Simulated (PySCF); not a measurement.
C₃H₆Cl, charge +1, multiplicity 1. Atoms are numbered in the order given.

```xyz
10

C     -0.0154    -1.2827    -1.0552
C      0.0000     0.0000    -0.3508
C      0.0154     1.2827    -1.0552
Cl     0.0000     0.0000     1.3108
H      1.0556    -1.5193    -1.2561
H     -0.4927    -1.1912    -2.0435
H     -0.4263    -2.1075    -0.4581
H     -1.0556     1.5193    -1.2561
H      0.4263     2.1075    -0.4581
H      0.4927     1.1912    -2.0435
```
Charge +1, spin multiplicity 1.

Geometry: B3LYP-D3(BJ)/def2-SVP. The multiplicity is an assumed one; other spin states were not compared. The isomer is the one that the SMILES or the coordinates give; other isomers of the formula were not compared.

Level of theory: r2SCAN/def2-TZVP (PySCF).

ESP charges are fitted to the potential on shells at 1.4 to 2.0 van der Waals radii. Atomic charges (e):

```csv
atom,IAO,meta-Löwdin,Löwdin,ESP fit
C1,?,-0.36,-0.22,-0.43
C2,?,0.28,-0.36,0.31
C3,?,-0.36,-0.22,-0.43
Cl4,?,0.25,0.73,0.24
H5,?,0.22,0.20,0.24
H6,?,0.19,0.17,0.22
H7,?,0.19,0.16,0.19
H8,?,0.22,0.20,0.24
H9,?,0.19,0.16,0.19
H10,?,0.19,0.17,0.22
```

Problem. What belongs in the gaps? (Estimate from the structure and the level; the computed values follow.)

Solution. 
- C1, IAO: -0.45
- C2, IAO: 0.25
- C3, IAO: -0.45
- Cl4, IAO: 0.28
- H5, IAO: 0.25
- H6, IAO: 0.22
- H7, IAO: 0.22
- H8, IAO: 0.25
- H9, IAO: 0.22
- H10, IAO: 0.22

Computed Mayer and Wiberg (Löwdin basis) orders of the bonds:
```json
[
 {"bond": "C1–C2", "Mayer": "1.07", "Wiberg": "1.42"},
 {"bond": "C2–C3", "Mayer": "1.07", "Wiberg": "1.42"},
 {"bond": "C2–Cl4", "Mayer": "1.50", "Wiberg": "2.04"},
 {"bond": "C1–H5", "Mayer": "0.85", "Wiberg": "0.79"},
 {"bond": "C1–H6", "Mayer": "0.93", "Wiberg": "0.85"},
 {"bond": "C1–H7", "Mayer": "0.94", "Wiberg": "0.87"},
 {"bond": "C3–H8", "Mayer": "0.85", "Wiberg": "0.79"},
 {"bond": "C3–H9", "Mayer": "0.94", "Wiberg": "0.87"},
 {"bond": "C3–H10", "Mayer": "0.93", "Wiberg": "0.85"}
]
```
